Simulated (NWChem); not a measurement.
Molecule: CH$_{5}$NOSi$_{2}$; SMILES N1=CO[Si@H]1[SiH3]

```xyz
10

Si    -0.0090     2.0054     0.2651
Si     0.1027    -0.1628    -0.6256
N      1.1178    -1.3650     0.2193
C     -0.0150    -1.8980     0.5187
O     -1.1255    -1.2428     0.0192
H     -0.1134     1.9298     1.7448
H      1.2187     2.7574    -0.1102
H     -1.1971     2.7155    -0.2811
H      0.1463    -0.2069    -2.1112
H     -0.2066    -2.7937     1.1149
```
Atoms are numbered in this order, from 1.

All runs: NWChem. Pople sets run with spherical d functions. Structure relaxed at the B3LYP/6-31G* (spherical d) level. Static field.

Taking PBE/Sadlej pVTZ as the yardstick, which of these has the fewest basis functions while keeping “isotropic polarisability (bohr³)” within 5 % of it: PBE/aug-cc-pVDZ; PBE/def2-SVPD; PBE/6-31G*; PBE/6-31+G*; PBE/def2-SVP?

PBE/def2-SVPD.
```
level            basis functions  isotropic polarisability (bohr³)  relative time (rough)
---------------  ---------------  --------------------------------  ---------------------
PBE/6-31G*                    88                              63.8                      1
PBE/def2-SVP                 103                              67.3                      1
PBE/6-31+G*                  108                              73.1                      2
PBE/def2-SVPD                151                              77.5                      3
PBE/aug-cc-pVDZ              168                              79.5                      8
PBE/Sadlej pVTZ              181                              79.4                     10
```

The yardstick is one finite set, not the basis-set limit.
